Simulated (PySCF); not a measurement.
Heavy-atom effects in SnH2Me(OAc) ([H][Sn]([H])([CH3])[O]C(C)=O, C3H8O2Sn)

Geometry:
```csv
atom,x (Å),y (Å),z (Å)
Sn1,0.786,1.150,0.533
H2,0.687,1.087,2.235
H3,2.357,1.042,-0.125
C4,-0.337,2.781,-0.286
H5,0.080,3.740,0.052
H6,-1.383,2.707,0.043
H7,-0.303,2.741,-1.383
O8,-0.374,-0.382,-0.269
C9,0.147,-1.512,0.137
C10,-0.562,-2.745,-0.343
O11,1.135,-1.534,0.855
H12,-0.048,-3.643,0.016
H13,-0.605,-2.742,-1.441
H14,-1.601,-2.733,0.021
```

[PySCF 2.14.0: GIAO shieldings; PBE0/pcSseg-1 (x2c-TZVPall-2c with s functions decontracted on Sn), gas phase, finite nuclei, structure from PBE0-D3(BJ)/def2-SVP]

Equivalent atoms are averaged.

Isotropic shieldings, scalar-relativistic X2C:
```tsv
atoms	σ (ppm)
Sn1	2657
O8	73.9
O11	-112.3
C4	190.7
C9	1.8
C10	163.5
H2/H3	25.59
H5/H6/H7	30.88
H12/H13/H14	29.20
```

**Question.** What does spin–orbit coupling add to each value?

**Answer.** 
```json
{"atoms": "Sn1", "place against the nearest atom past Zn": "itself", "spin change": "+843", "σ, full (ppm)": "3499"}
{"atoms": "O8", "place against the nearest atom past Zn": "bonded", "spin change": "+4.7", "σ, full (ppm)": "78.5"}
{"atoms": "O11", "place against the nearest atom past Zn": "3 bonds away", "spin change": "+0.9", "σ, full (ppm)": "-111.4"}
{"atoms": "C4", "place against the nearest atom past Zn": "bonded", "spin change": "-0.6", "σ, full (ppm)": "190.0"}
{"atoms": "C9", "place against the nearest atom past Zn": "2 bonds away", "spin change": "+0.9", "σ, full (ppm)": "2.7"}
{"atoms": "C10", "place against the nearest atom past Zn": "3 bonds away", "spin change": "+0.5", "σ, full (ppm)": "164.0"}
{"atoms": "H2/H3", "place against the nearest atom past Zn": "bonded", "spin change": "-1.86", "σ, full (ppm)": "23.73"}
{"atoms": "H5/H6/H7", "place against the nearest atom past Zn": "2 bonds away", "spin change": "-0.13", "σ, full (ppm)": "30.75"}
{"atoms": "H12/H13/H14", "place against the nearest atom past Zn": "4 bonds away", "spin change": "+0.02", "σ, full (ppm)": "29.22"}
```

Spin change: spin–orbit X2C less spin-free X2C; at a heavy nucleus it also holds the spin-dependent field terms, which shield all compounds of the element alike (a few ppm at F already). Among H and C the largest spin change is at H2/H3 (bonded): deshielded by 1.86 ppm, so its chemical shift rises against a spin-free estimate.

**Question.** How much does spin–orbit coupling lower the total energy, and what happens to the HOMO–LUMO gap?

**Answer.** With screened-nuclear spin–orbit coupling the energy falls by 22.5 eV, nearly all of it in the cores of the heavy atoms; the gap goes from 7.71 to 7.70 eV.

Time and hardware: of two timed runs behind this (inputs of 14 atoms), the shorter needed 50 s of wall time and the longer 2.4 min, on one thread of Arm Neoverse V2. The hosts were shared with other jobs, which can slow a run.
